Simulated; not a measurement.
Input for Ga2(mu-H)2(F)4 (F₄Ga₂H₂), SMILES [F][GaH][F].[F][GaH][F] (of the two monomers; the molecule is their bridged dimer), neutral, multiplicity 1, PBE0-D3(BJ)/def2-SVP.

Input:
```yaml
crystal:
  periodic: [false, false, false]
  atoms:
    - {symbol: Ga, position_ang: [1.00141794, 0.99853849, 0.65035446]}
    - {symbol: Ga, position_ang: [-1.00641061, -0.99978158, -0.64832496]}
    - {symbol: H, position_ang: [0.83411928, 2.41177888, 0.21815545]}
    - {symbol: F, position_ang: [2.15669812, 0.33688118, 1.74876262]}
    - {symbol: F, position_ang: [0.78771734, -0.19754369, -0.92286295]}
    - {symbol: H, position_ang: [-0.85416789, -2.41603097, -0.21884538]}
    - {symbol: F, position_ang: [-0.78899101, 0.18669531, 0.93254291]}
    - {symbol: F, position_ang: [-2.13599984, -0.32127863, -1.76535645]}
basis:
  gaussian:
    orbitals: def2-SVP
hamiltonian:
  xc: pbe0
  dispersion: d3bj
relax: {f_tol: 0.002, max_steps: 200}
```

Program output:

```
WARN dft: RAYON_NUM_THREADS=1 ignored (pool sized by the plan → 1); use --threads N
Functional definition: PBE0
integrals: 0.10 GiB planned
1339 factors; integrals over basis functions are off by at most 2.1e-4 eV
mean field: 0.88 GiB planned
mean field evaluation 1: about -115609.3666 eV, gradient 6.5e1 eV
mean field evaluation 2: about -115597.1215 eV, gradient 1.1e2 eV
mean field evaluation 4: about -115615.6834 eV, gradient 4.0e0 eV
mean field evaluation 8: about -115615.7090 eV, gradient 1.8e-1 eV
mean field evaluation 16: about -115615.7090 eV, gradient 1.6e-5 eV
mean field -115615.70903914 eV, -4248.7989400460 hartree, gradient 1.6e-5 eV, S^2 0.000000; 0 other end points of the search recorded, 0 dependent functions left out
the calculation of the forces begins
reference -115615.70907782 eV, -4248.7989414676 hartree; 50, 50 occupied and 80, 80 virtual orbitals, 1339 factors
relax step   1: F+E_penalty+E_count = -115615.82898973 eV  Δ(F+E_penalty+E_count) = +0.000e0 eV  max|allowed force component| = 1.162e0 eV/Å  Δτ_max = 0.0000 Å  (26 SCF iters, accepted)
these checks for a lower state are left out or cut short: starts, cluster_reference, orbital_swaps, neighbouring_geometries, increment
integrals: 0.10 GiB planned
1339 factors; integrals over basis functions are off by at most 2.2e-4 eV
mean field: 0.89 GiB planned
mean field -115615.89251752 eV, -4248.8056827523 hartree, gradient 1.0e-5 eV, S^2 0.000000; 0 other end points of the search recorded, 0 dependent functions left out
the calculation of the forces begins
reference -115615.89255567 eV, -4248.8056841542 hartree; 50, 50 occupied and 80, 80 virtual orbitals, 1339 factors
relax step   2: F+E_penalty+E_count = -115616.01451477 eV  Δ(F+E_penalty+E_count) = -1.855e-1 eV  max|allowed force component| = 4.712e-1 eV/Å  Δτ_max = 0.1390 Å  (28 SCF iters, accepted)
these checks for a lower state are left out or cut short: starts, cluster_reference, orbital_swaps, neighbouring_geometries, increment
integrals: 0.10 GiB planned
1339 factors; integrals over basis functions are off by at most 2.4e-4 eV
mean field: 0.88 GiB planned
mean field -115615.93140959 eV, -4248.8071120095 hartree, gradient 9.0e-5 eV, S^2 0.000000; 0 other end points of the search recorded, 0 dependent functions left out
the calculation of the forces begins
reference -115615.93144717 eV, -4248.8071133904 hartree; 50, 50 occupied and 80, 80 virtual orbitals, 1339 factors
relax step   3: F+E_penalty+E_count = -115616.05436261 eV  Δ(F+E_penalty+E_count) = -3.985e-2 eV  max|allowed force component| = 1.245e-1 eV/Å  Δτ_max = 0.0852 Å  (24 SCF iters, accepted)
these checks for a lower state are left out or cut short: starts, cluster_reference, orbital_swaps, neighbouring_geometries, increment
integrals: 0.10 GiB planned
1339 factors; integrals over basis functions are off by at most 2.4e-4 eV
mean field: 0.88 GiB planned
mean field evaluation 32: about -115615.9353 eV, gradient 1.2e-5 eV
mean field -115615.93529293 eV, -4248.8072547194 hartree, gradient 8.2e-5 eV, S^2 0.000000; 0 other end points of the search recorded, 0 dependent functions left out
the calculation of the forces begins
reference -115615.93533052 eV, -4248.8072561011 hartree; 50, 50 occupied and 80, 80 virtual orbitals, 1339 factors
relax step   4: F+E_penalty+E_count = -115616.05833682 eV  Δ(F+E_penalty+E_count) = -3.974e-3 eV  max|allowed force component| = 3.531e-2 eV/Å  Δτ_max = 0.0143 Å  (24 SCF iters, accepted)
these checks for a lower state are left out or cut short: starts, cluster_reference, orbital_swaps, neighbouring_geometries, increment
integrals: 0.10 GiB planned
1339 factors; integrals over basis functions are off by at most 2.3e-4 eV
mean field: 0.88 GiB planned
mean field -115615.93554385 eV, -4248.8072639407 hartree, gradient 7.3e-5 eV, S^2 0.000000; 0 other end points of the search recorded, 0 dependent functions left out
the calculation of the forces begins
reference -115615.93558146 eV, -4248.8072653228 hartree; 50, 50 occupied and 80, 80 virtual orbitals, 1339 factors
relax step   5: F+E_penalty+E_count = -115616.05848775 eV  Δ(F+E_penalty+E_count) = -1.509e-4 eV  max|allowed force component| = 4.541e-3 eV/Å  Δτ_max = 0.0060 Å  (19 SCF iters, accepted)
these checks for a lower state are left out or cut short: starts, cluster_reference, orbital_swaps, neighbouring_geometries, increment
integrals: 0.10 GiB planned
1339 factors; integrals over basis functions are off by at most 2.4e-4 eV
mean field: 0.88 GiB planned
mean field -115615.93557272 eV, -4248.8072650018 hartree, gradient 5.9e-5 eV, S^2 0.000000; 0 other end points of the search recorded, 0 dependent functions left out
the calculation of the forces begins
reference -115615.93561033 eV, -4248.8072663839 hartree; 50, 50 occupied and 80, 80 virtual orbitals, 1339 factors
relax step   6: F+E_penalty+E_count = -115616.05850115 eV  Δ(F+E_penalty+E_count) = -1.340e-5 eV  max|allowed force component| = 1.654e-3 eV/Å  Δτ_max = 0.0039 Å  (20 SCF iters, accepted)
integrals: 0.10 GiB planned
1339 factors; integrals over basis functions are off by at most 2.4e-4 eV
mean field: 0.88 GiB planned
mean field -115615.93557272 eV, -4248.8072650018 hartree, gradient 5.9e-5 eV, S^2 0.000000; 1 other end points of the search recorded, 0 dependent functions left out
the calculation of the forces begins
reference -115615.93561033 eV, -4248.8072663839 hartree; 50, 50 occupied and 80, 80 virtual orbitals, 1339 factors
Total energy: -115616.05853876 eV, -4248.8117839203 hartree
Atom 0 at     0.913017     1.025357     0.564418 Å, force    -0.000297     0.001654    -0.000315 eV/Å
Atom 1 at    -0.914438    -1.025825    -0.565836 Å, force     0.000032    -0.001097     0.000437 eV/Å
Atom 2 at     0.840905     2.514128     0.195263 Å, force     0.000168    -0.000683     0.000290 eV/Å
Atom 3 at     2.000943     0.214832     1.657457 Å, force     0.000285    -0.000663     0.000172 eV/Å
Atom 4 at     0.784170    -0.191748    -0.922231 Å, force    -0.000016    -0.000084    -0.000212 eV/Å
Atom 5 at    -0.844934    -2.515273    -0.198991 Å, force     0.000185     0.000692    -0.000021 eV/Å
Atom 6 at    -0.784464     0.189485     0.922126 Å, force    -0.000108     0.000098     0.000127 eV/Å
Atom 7 at    -2.000816    -0.211696    -1.657780 Å, force    -0.000249     0.000083    -0.000478 eV/Å
Dipole moment:    -0.000504    -0.000869    -0.000430 e Å
```

The run converged.

Cost: very roughly 40 core-seconds.
